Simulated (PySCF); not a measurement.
Someone meant to run CASSCF(5,6)/cc-pVDZ (PySCF) on C$_{3}$H$_{4}$, charge +1, doublet, at a GFN2-xTB geometry (a state made from the parent by changing its charge; the spin is typed, not shown lowest).

Input for PySCF:
```python
from pyscf import gto, scf, mcscf
import numpy

mol = gto.Mole()
mol.atom = '''
    C     1.29842044   -0.00631559   -0.00332934
    C    -0.00000000    0.00000000   -0.00000000
    C    -1.29842044    0.00631559    0.00332934
    H     1.88629366   -0.59858349   -0.70202293
    H     1.89560260    0.58018813    0.69232558
    H    -1.89251512    0.16155486   -0.89528136
    H    -1.88938114   -0.14315950    0.90497871
'''
mol.basis = 'cc-pvdz'
mol.charge = 1
mol.spin = 1
mol.verbose = 3
mol.build()

mf = scf.ROHF(mol)
mf.kernel()
mc = mcscf.CASSCF(mf, 5, 6)
mc.fix_spin_(ss=0.75)
mc.kernel()
occ = numpy.linalg.eigvalsh(mc.fcisolver.make_rdm1(mc.ci, mc.ncas, mc.nelecas))[::-1]
ss = mc.fcisolver.spin_square(mc.ci, mc.ncas, mc.nelecas)[0]
print('natural occupations', occ.round(4), ' <S^2>', round(ss, 4))
```

What the program printed (banner, timings and long lists left out):

```
converged SCF energy = -115.556430987827
Traceback (most recent call last):
  File "input.py", line 24, in <module>
  File "site-packages/pyscf/mcscf/mc1step.py", line 870, in kernel
  File "site-packages/pyscf/mcscf/casci.py", line 875, in check_sanity
  File "site-packages/pyscf/mcscf/casci.py", line 825, in ncore
AssertionError
```

Q: What went wrong, and how is it mended?

A: The numbers of orbitals and electrons are swapped; PySCF takes orbitals first. The run stops with an error: `AssertionError`. Mend: CASSCF(mf, 6, 5).
```diff
 mf.kernel()
-mc = mcscf.CASSCF(mf, 5, 6)
+mc = mcscf.CASSCF(mf, 6, 5)
 mc.fix_spin_(ss=0.75)
```
The mended run converges to -115.61535 Eh.
